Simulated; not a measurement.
Input (PBE0/def2-QZVPP) for a single point on triplet GaF3 (the ground state is the closed-shell singlet): A basis named .json is the Basis Set Exchange file of that set.

Input:
```yaml
crystal:
  periodic: [false, false, false]
  atoms:
    - {symbol: Ga, position_ang: [0.26721232, -0.24668693, -0.31335001]}
    - {symbol: F, position_ang: [-1.59772289, -0.19658130, 0.23182836]}
    - {symbol: F, position_ang: [-0.62546003, 1.47894354, -0.25813325]}
    - {symbol: F, position_ang: [1.30278495, -0.43266281, 1.10562158]}
basis:
  gaussian:
    orbitals: def2-QZVPP.json
hamiltonian:
  xc: {name: PBE0}
magnetization: {spin_polarized: true, initial_magnetization: 2}
```

End of the output:

```
integrals: 0.17 GiB planned
1137 factors; their error is unknown
mean field: 1.90 GiB planned
mean field evaluation 1: about -60514.0719 eV, gradient 3.6e1 eV
mean field evaluation 2: about -60500.1741 eV, gradient 7.7e1 eV
mean field evaluation 4: about -60517.7526 eV, gradient 3.6e0 eV
mean field evaluation 8: about -60517.9462 eV, gradient 3.8e-1 eV
mean field evaluation 16: about -60517.9464 eV, gradient 6.4e-4 eV
mean field -60517.94636383 eV, -2223.9935083334 hartree, gradient 3.4e-5 eV, S^2 2.009091; 2 other end points of the search recorded, 0 dependent functions left out
reference -60517.94639270 eV, -2223.9935093944 hartree; 30, 28 occupied and 230, 232 virtual orbitals, 1137 factors
Total energy: -60517.94639270 eV, -2223.9935093944 hartree
```
